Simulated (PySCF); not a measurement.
**A survey of ¹⁵N NMR shifts**

- GFN2-xTB structure
- PBE0/pcSseg-1 with gauge-including orbitals
- program: PySCF 2.14
- a single conformation, non-relativistic, averaged over atoms made equivalent by symmetry, fast rotation or ring inversion, no solvent

Shieldings were converted by a linear fit to measured shifts: ¹⁵N (scatter 6.3 ppm rms vs CH3NO2, solution or neat liquid). Occasional misses reach two or three times the rms, and more in compound classes unlike the fitted ones.

Question: Give the ¹⁵N shifts of `CCn1ccc(F)n1`, `N#C[C@@H]1/C=C\C[C@@H](F)/C=C\C1`, `CC[P@@](C)(=O)CC#N`.

Answer: 
```csv
compound,environment,δ (ppm)
[CH3:1][CH2:2][n:3]1[cH:4][cH:5][c:6]([F:7])[n:8]1,N8: pyridine-type nitrogen of an azole,-108.1
[CH3:1][CH2:2][n:3]1[cH:4][cH:5][c:6]([F:7])[n:8]1,N3: pyrrole-type ring nitrogen,-192.3
N#C[C@@H]1/C=C\C[C@@H](F)/C=C\C1,nitrile nitrogen,-120.8
CC[P@@](C)(=O)CC#N,nitrile nitrogen,-113.9
```

Question: Order these by ¹⁵N shift, lowest first.
A. C=C[C@@H]1C[P@@]1(=N)CO
B. CC[C@@H]1C=C[C@H]1NC=O
C. CC(C)[P@@H](=O)CC#N
D. [H]/N=C/c1ccc(CO)s1
E. CCCN(C)[SiH2]P

Answer: A (-415.0 ppm, nitrogen bonded to P, H), E (-371.3 ppm, nitrogen bonded to 2 C, Si), B (-255.3 ppm, amide-type nitrogen), C (-112.2 ppm, nitrile nitrogen), D (-78.2 ppm, imine nitrogen).

Timing: 8 timed runs behind this (PBE0/pcSseg-1 NMR shielding; inputs of 15 to 21 atoms) took 35 s to 1.9 min of wall time each (median 46 s), on one thread of various Arm Neoverse and Intel Xeon processors (where recorded). Some hosts were shared, so the times are rough.
